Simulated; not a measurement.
Reactions of CH₇BFNSn (`FBN[CH2][SnH3]`).

Gas-phase electronic energies from the program, PBE0-D4/def2-TZVP geometries. CCSD(T)/CBS is the MP2 limit (def2-TZVPP, def2-QZVPP) plus CCSD(T) − MP2 in def2-TZVPP, frozen cores. This one scheme is used for every species. DFT in def2-TZVPP. B3LYP here is the variant with VWN-RPA as its local correlation; programs differ in this. def2 core potentials past Kr. For Sn outer-core shells are correlated without core-valence functions, which leaves a few kJ/mol of doubt a bond. Each species was taken in one conformer, which may not be the lowest.

```
                                                                 reaction  HF/CBS(def2) (kJ/mol)  B3LYP-D4 (kJ/mol)  CCSD/CBS(def2) (kJ/mol)  ωB97M-V (kJ/mol)  CCSD(T)/CBS(def2) (kJ/mol)
          `FBN[CH2][SnH3]` + `OC(F)(F)F` → `FBOC(F)(F)F` + `N[CH2][SnH3]`                      1                 18                       13                14                          15
                      `FBN[CH2][SnH3]` + `OCS` → `FBOCS` + `N[CH2][SnH3]`                    -22                -12                      -12               -14                         -12
                              `FBN[CH2][SnH3]` + H₂O → `OCNBF` + `[SnH4]`                     12                 35                       46                33                          49
                      `FBN[CH2][SnH3]` + `OCF` → `FBOCF` + `N[CH2][SnH3]`                     -9                  7                        3                 4                           5
`FBN[CH2][SnH3]` + `CO[SiH2][SiH3]` → `FBO[SiH2][SiH3]` + `CN[CH2][SnH3]`                    -42                -33                      -39               -37                         -39
                `FBN[CH2][SnH3]` + `CC(C)F` → `CC(F)BF` + `CN[CH2][SnH3]`                    189                193                      193               192                         193
              `FBN[CH2][SnH3]` + `CC(=N)N` → `N=C(N)BF` + `CN[CH2][SnH3]`                    177                174                      174               175                         173
                          `FBN[CH2][SnH3]` + H₂O → `O[CH2][SnH3]` + `NBF`                     17                 26                       33                26                          34
    `FBN[CH2][SnH3]` + `O[SiH2][SiH3]` → `[SiH3][SiH2][O][SnH3]` + `CNBF`                    -92                -69                      -69               -66                         -67
                `FBN[CH2][SnH3]` + `CC(=O)O` → `C[C](=O)[SnH3]` + `OCNBF`                     99                 96                       99               101                          99
```

Largest T1 diagnostic: 0.015, for `C[C](=O)[SnH3]`.

Wall-clock times of runs on species here (3 to 13 atoms): PBE0-D4/def2-TZVPP single point (25 runs), 0.2 to 6.5 s each on 2 to 4 threads; B97M-V/def2-TZVPP single point (19 runs), 0.55 to 18 s each on 2 to 4 threads; CCSD(T)/def2-QZVPP single point (4 runs), 1.4 s to 2.8 min each on 2 threads, plus one NVIDIA H100 GPU for 2 of the runs; MP2/def2-QZVPP single point (21 runs), 4.3 to 55 s each on 2 to 4 threads; PBE0-D4/def2-TZVP relaxation (25 runs), 0.8 s to 1.8 min each on 2 to 4 threads; PBE0-D4/def2-TZVP vibrational analysis (19 runs), 0.8 s to 5.4 min each on 2 to 4 threads. They ran on various AMD EPYC, Arm Neoverse and Intel Xeon processors (where recorded). Some hosts and some GPUs were shared with other jobs. The program was a development build.
